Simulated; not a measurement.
Kinetic energies: the exact non-interacting value of the Kohn-Sham orbitals and orbital-free approximations, in hartree. Species: Pd [Kr] 4d10; Cr [Ar] 3d5 4s1; Ti4+ [Ar]. All-electron calculation, non-relativistic Kohn-Sham, exchange-only LDA, spin-polarised, spherical densities, point nucleus. Program: a radial shooting solver on a logarithmic mesh with Libxc functionals. Every spin shell is full or empty, so the densities are truly spherical. Functionals are evaluated on that one density, not self-consistently.

| functional | Pd | Cr | Ti4+ |
|---|---|---|---|
| exact | 4931.01 | 1040.27 | 842.294 |
| Thomas-Fermi | 4663.2 | 970.36 | 784.40 |
| TF + vW | 6767.2 | 1525.3 | 1250.2 |
| TF + vW/5 | 5084.0 | 1081.3 | 877.55 |
| LC94 | 4934.0 | 1039.8 | 842.35 |
| Perdew 92 | 4897.4 | 1032.1 | 836.25 |
| Thakkar | 4903.9 | 1036.1 | 839.65 |
| Pearson | 4884.1 | 1025.9 | 830.33 |
| LKT | 5906.0 | 1308.4 | 1070.0 |
| PG1 | 5697.8 | 1254.2 | 1024.8 |

Cost: 3 timed runs behind this needed 0.18 to 0.3 s of wall time each, on one thread (processor not recorded).
